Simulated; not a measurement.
A set of 12 reactions (ligand exchange), with CCSD(T)/CBS values in kJ/mol:

```json
{"reaction": "`[OH][Hf]12345678([OH])([C@H]9[C@@H]1[C@@H]2[C@@H]3[C@H]94)[C@H]1[C@@H]5[C@@H]6[C@@H]7[C@H]18` + HCl → `[OH][Hf]12345678([Cl])([C@H]9[C@@H]1[C@@H]2[C@@H]3[C@H]94)[C@H]1[C@@H]5[C@@H]6[C@@H]7[C@H]18` + H₂O", "ΔE": "-63.3"}
{"reaction": "`C=C[SiH]([SiH3])Cl` + `N=CO` → `O/C=N/[SiH3]` + `C=C[SiH2]Cl`", "ΔE": "-46.6"}
{"reaction": "`C=C[SiH]([SiH3])Cl` + `[SiH3]C#CS` → `[SiH3]C#CS[SiH3]` + `C=C[SiH2]Cl`", "ΔE": "-61.1"}
{"reaction": "`CC(=O)OB(Cl)Cl` + CH₃NH₂ → `CNB(Cl)Cl` + `CC(=O)O`", "ΔE": "-52.0"}
{"reaction": "`[CH3][In]([F])[Br]` + HCl → `[CH3][In]([F])[Cl]` + HBr", "ΔE": "19.8"}
{"reaction": "`[CH3][In]([F])[Br]` + H–F → `[F][In]([F])[Br]` + CH₄", "ΔE": "-41.7"}
{"reaction": "`C=C[SiH]([SiH3])Cl` + NH₃ → `N[SiH]([SiH3])Cl` + `C=C`", "ΔE": "-52.6"}
{"reaction": "`C=C[SiH]([SiH3])Cl` + `OCO` → `OCO[SiH3]` + `C=C[SiH2]Cl`", "ΔE": "-74.0"}
{"reaction": "`CC(=O)OB(Cl)Cl` + NH₃ → `NB(Cl)Cl` + `CC(=O)O`", "ΔE": "-37.7"}
{"reaction": "`C=C[SiH]([SiH3])Cl` + `BO` → `BO[SiH]([SiH3])Cl` + `C=C`", "ΔE": "-81.7"}
{"reaction": "`C=C[SiH]([SiH3])Cl` + H–F → `F[SiH]([SiH3])Cl` + `C=C`", "ΔE": "-124.8"}
{"reaction": "`CC(=O)OB(Cl)Cl` + `N=C=O` → `O=C=NB(Cl)Cl` + `CC(=O)O`", "ΔE": "-9.7"}
```

Computed with an electronic-structure code on PBE0-D4/def2-TZVP structures; ΔE is electronic, products minus reactants. CBS: MP2 limit from def2 TZ/QZ plus the TZ coupled-cluster correction, frozen cores. This one scheme is used for every species. Functionals use def2-TZVPP. B3LYP here is the variant with VWN-RPA as its local correlation; programs differ in this. def2 core potentials past Kr. For Br, Hf, In outer-core shells are correlated without core-valence functions, which leaves a few kJ/mol of doubt a bond. Scalar relativity is left out up to krypton. Each species was taken in one conformer, which may not be the lowest.

Q: Give the mean, mean absolute and largest difference (level minus CCSD(T)/CBS, kJ/mol) for: PBE-D4, r2SCAN-D4, ωB97X-V, B2PLYP, r2SCAN, PBE0, B3LYP, MP2/def2-TZVPP, CCSD/def2-TZVPP, CCSD(T)/def2-TZVPP, SCS-MP2/def2-QZVPP, HF/CBS(def2), MP2/CBS(def2), CCSD/CBS(def2). (Estimate.)

A: Computed: 
```
             level   mean  mean absolute  largest
            PBE-D4    5.4            9.4     24.4
         r2SCAN-D4   -0.6            4.3    -11.4
           ωB97X-V   -1.5            3.4    -11.7
            B2PLYP   -3.8            5.0    -11.1
            r2SCAN   -1.3            4.7    -12.1
              PBE0    1.1            6.0     14.5
             B3LYP   -3.9            6.7    -16.6
    MP2/def2-TZVPP   -2.0            4.5     -9.3
   CCSD/def2-TZVPP   -0.8            2.4      4.8
CCSD(T)/def2-TZVPP    0.6            1.2      3.5
SCS-MP2/def2-QZVPP   -4.2            4.3    -12.3
      HF/CBS(def2)  -12.6           14.0    -30.0
     MP2/CBS(def2)   -2.7            4.9    -10.5
    CCSD/CBS(def2)   -1.5            1.8     -4.4
```

The largest T1 diagnostic in the set is 0.018, for `N=C=O` (customary mark 0.02).

CCSD(T)/CBS is a level of theory with its own doubt, and the functionals carry their triple-zeta basis error, so these figures describe this set and don't rank the functionals.

Wall times of runs on species here (2 to 25 atoms): PBE-D4/def2-TZVPP single point (31 runs), 0.2 to 7.5 s each on 2 to 11 threads, plus one NVIDIA H100 GPU for 2 of the runs; r2SCAN-D4/def2-TZVPP single point (31 runs), 0.45 to 9 s each on 2 to 11 threads, plus one NVIDIA H100 GPU for 2 of the runs; wB97X-V/def2-TZVPP single point (31 runs), 0.4 to 14 s each on 2 to 11 threads, plus one NVIDIA H100 GPU for 2 of the runs; MP2/def2-QZVPP single point (20 runs), 4.9 to 33 s each on 2 to 11 threads, plus one NVIDIA H100 GPU for 2 of the runs; PBE0-D4/def2-TZVP relaxation (31 runs), 0.65 to 81 s each on 2 to 11 threads, plus one NVIDIA H100 GPU for 2 of the runs; PBE0-D4/def2-TZVP vibrational analysis (26 runs), 0.8 s to 4 min each on 2 to 4 threads. They ran on various AMD EPYC, Arm Neoverse and Intel Xeon processors (where recorded). Some hosts were shared, so the times are rough. The program was a development build.
